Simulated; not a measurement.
Reaction (cleavage of the Si–Si bond): `C[Si](F)([SiH3])Cl` + HBr → `C[Si](F)(Cl)Br` + SiH₄

Calculated with an electronic-structure code (gas phase, PBE0-D4/def2-TZVP geometries, no zero-point term in ΔE). CCSD(T)/CBS is the MP2 limit (def2-TZVPP, def2-QZVPP) plus CCSD(T) − MP2 in def2-TZVPP, frozen cores. This one scheme is used for every species. Functionals use def2-TZVPP. B3LYP here is the variant with VWN-RPA as its local correlation; programs differ in this. HSE06 is defined as in plane-wave codes. For Br outer-core shells are correlated without core-valence functions, which leaves a few kJ/mol of doubt a bond. Scalar relativity is left out up to krypton.

```tsv
level	ΔE (kJ/mol)	difference from CCSD(T)/CBS
PBE-D4	-91.0	15.7
B97M-V	-102.8	3.9
PBE0-D4	-96.9	9.8
B3LYP-D4	-101.5	5.2
BHLYP-D4	-108.7	-2.0
CAM-B3LYP-D4	-103.5	3.2
B3LYP	-101.5	5.2
HSE06	-97.6	9.1
LC-ωPBE	-100.0	6.7
RPA@PBE/def2-TZVPP	-100.8	5.9
HF/def2-SVP	-110.6	-3.9
MP2/def2-SVP	-110.6	-3.9
CCSD/def2-SVP	-101.0	5.7
MP2/def2-TZVPP	-114.9	-8.2
CCSD/def2-TZVPP	-104.5	2.2
HF/CBS(def2)	-117.1	-10.4
CCSD(T)/CBS	-106.7	0
```

(1) What do rigid-rotor, harmonic-oscillator terms from PBE0-D4/def2-TZVP frequencies (298.15 K, 1 bar) make of the CCSD(T)/CBS value? (Estimate.)

Largest T1 diagnostic among the species: 0.011.

Answers

(1) The program gave: ΔZPE = +4.0 kJ/mol, ΔH = -104.9 kJ/mol, ΔS = -15 J/(mol·K), ΔG = -100.4 kJ/mol.

Leaving LDA and LC-ωPBE aside and taking each functional with its dispersion term where it has one, the values, not all of them listed here, spread over 18.8 kJ/mol, from ωB97M-V to PBE-D4. At CCSD(T), def2-SVP lies +6.5 kJ/mol from the extrapolated value and def2-TZVPP +3.1 kJ/mol. From PBE to PBE0 (25 % exact exchange), in def2-TZVPP and without D4, ΔE moves by −6.1 kJ/mol.

CCSD(T)/CBS has its own doubt, a few kJ/mol and more with outer-core shells, so smaller differences from it don't rank the levels.

Wall times of runs on species here (2 to 11 atoms): PBE-D4/def2-TZVPP single point (4 runs), 0.55 to 4.7 s each; BHLYP-D4/def2-TZVPP single point (4 runs), 0.4 to 4.5 s each; CCSD(T)/def2-SVP single point (4 runs), 0.15 to 7 s each; wB97M-V/def2-TZVPP single point (4 runs), 1.5 to 14 s each; PBE0-D4/def2-TZVP relaxation (4 runs), 2 to 38 s each; PBE0-D4/def2-TZVP vibrational analysis (4 runs), 3.5 s to 3 min each. They ran on 2 to 4 threads of AMD EPYC 7R13 or Intel Xeon Platinum 8375C (where recorded). Some hosts were shared, so the times are rough. The program was a development build.
